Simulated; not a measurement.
The same silylene loss along the group B, Al, In.

Program: an electronic-structure code. Geometries: PBE0-D4/def2-TZVP. ΔE: electronic, gas phase. CBS: MP2 limit from def2 TZ/QZ plus the TZ coupled-cluster correction, frozen cores. This one scheme is used for every species. Functionals use def2-TZVPP. Elements past krypton have def2 core potentials. For In outer-core shells are correlated without core-valence functions, which leaves a few kJ/mol of doubt a bond.

| reaction | revPBE-D4 (kJ/mol) |
| --- | --- |
| `CB([SiH3])Cl` → `CBCl` + `[SiH2]` | 224 |
| `[CH3][Al]([SiH3])[Cl]` → `[CH3][AlH][Cl]` + `[SiH2]` | 251 |
| `[CH3][In]([SiH3])[Cl]` → `[CH3][InH][Cl]` + `[SiH2]` | 273 |

Task: Give the CCSD(T)/CBS values in the same order. (Estimate.)

Result: Computed: 217, 244, 272 kJ/mol.

Largest T1 diagnostic: 0.014, for `[SiH2]`.

Wall times of runs on species here (3 to 10 atoms): revPBE-D4/def2-TZVPP single point (7 runs), 0.2 to 4.1 s each; PBE0-D4/def2-TZVP vibrational analysis (7 runs), 0.9 s to 7.9 min each. They ran on 2 to 4 threads (processor not recorded). The program was a development build.
